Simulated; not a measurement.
Values are calculated unless marked as measured or tabulated.
Correlation energies from several functionals, in hartree. Species: Co20+ [He] 2s2 2p3; Rg [Rn] 5f14 6d10 7s1. Code: a radial shooting solver on a logarithmic mesh with Libxc functionals. Model: non-relativistic Kohn-Sham, exchange-only B88, spin-polarised, spherical densities, point nucleus. Every spin shell is full or empty, so the densities are truly spherical. Functionals are evaluated on that one density, not self-consistently.

\begin{tabular}{lrr}
functional & Co20+ & Rg \\ \hline
PW92 & -0.71720 & -12.083 \\
VWN5 & -0.72024 & -12.129 \\
Chachiyo & -0.69640 & -11.964 \\
PBE & -0.22245 & -7.3456 \\
P86 & -0.35125 & -8.2080 \\
PW91 & -0.27554 & -7.8450 \\
AM05 & -0.64325 & -11.465 \\
OP (B88) & -0.28105 & -6.1154 \\
TPSS & -0.22826 & -7.3389 \\
SCAN & -0.23064 & -7.3992 \\
Tao-Mo & -0.19624 & -7.2174 \\
\end{tabular}

Run times: of two timed runs behind this, the shorter needed 0.08 s of wall time and the longer 0.38 s, on one thread (processor not recorded).
